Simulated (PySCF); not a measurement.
## Bond energies at PBE0/def2-SVP beside a composite method

PySCF, lowest determinants of a PBE0 search. The composite is CCSD(T) extrapolated to the basis-set limit from two correlation-consistent sets, with core-valence (CV) and scalar-relativistic (SR) terms as its label shows; it has no spin–orbit coupling and nothing beyond (T).

```
species  state (unpaired electrons)  De PBE0 (eV)  De composite (eV)              composite  dissociates to
    RbH      singlet (closed shell)          1.55               1.79        CCSD(T)/CBS(TQ)          Rb + H
    AlH      singlet (closed shell)          2.99               3.19  CCSD(T)/CBS(TQ)+CV+SR          Al + H
   SiC⁺         quartet (σ ↑, π ↑↑)          3.74               3.60  CCSD(T)/CBS(TQ)+CV+SR         Si⁺ + C
    SrF               doublet (σ ↑)          5.42               5.51     CCSD(T)/CBS(DT)+CV          Sr + F
    CaO      singlet (closed shell)          4.11               4.09     CCSD(T)/CBS(DT)+CV          Ca + O
   GeTe      singlet (closed shell)          4.36               4.34        CCSD(T)/CBS(DT)         Ge + Te
  SbCl⁺               doublet (π ↑)          3.48               3.54        CCSD(T)/CBS(DT)        Sb⁺ + Cl
    AtO               doublet (π ↑)          1.89               2.22        CCSD(T)/CBS(TQ)          At + O
```

Q: Does PBE0 bind more or less than the composite, by how much on average, and where is the difference largest?

A: PBE0/def2-SVP binds less on average, method and basis taken together: the mean signed difference is -0.09 eV and the mean absolute one 0.14 eV; it is largest for AtO (-0.33 eV).

The molecules are drawn from runs that passed checks on state, spin purity and fit, so the hardest cases are missing and the errors look smaller than over all diatomics.

Correlated steps freeze the inner cores (5 to 15 orbitals); shallow outer-core shells are correlated. Spin–orbit coupling is left out, which matters for elements this heavy, above all for dissociation energies. For an ion De counts to the pair picked by the measured ionisation energies or electron affinities, which need not be the lowest pair at this level. Where the molecule has an RHF reference, its open-shell atoms are computed with UHF. The CCSD T1 diagnostic is raised in AtO, CaO, GeTe, SiC⁺, a sign that a single reference may not be enough there. States were picked by a PBE0 search and need not be the measured ground states.
